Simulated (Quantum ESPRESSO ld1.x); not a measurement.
Values are calculated unless marked as measured or tabulated.
Species: Th. Configuration: [Rn] 6d2 7s2 (the NIST ground configuration). Code: ld1.x of Quantum ESPRESSO 7.5. Model: Dirac Kohn-Sham, PBE, spin-unpolarised, spherical densities, point nucleus; open shells fill j = l - 1/2 first.

X-ray form factor f0, the Fourier transform of the density (f0(0) = 90):

sin(theta)/lambda (1/angstrom),f0 (electrons)
0.05,88.140
0.1,83.944
0.15,79.327
0.2,74.938
0.25,70.820
0.3,66.976
0.4,60.146
0.5,54.302
0.6,49.195
0.8,40.790
1,34.406
1.25,28.272
1.5,23.462
2,17.171

Time and hardware: the calculation behind this took 1 s on one thread (processor not recorded).
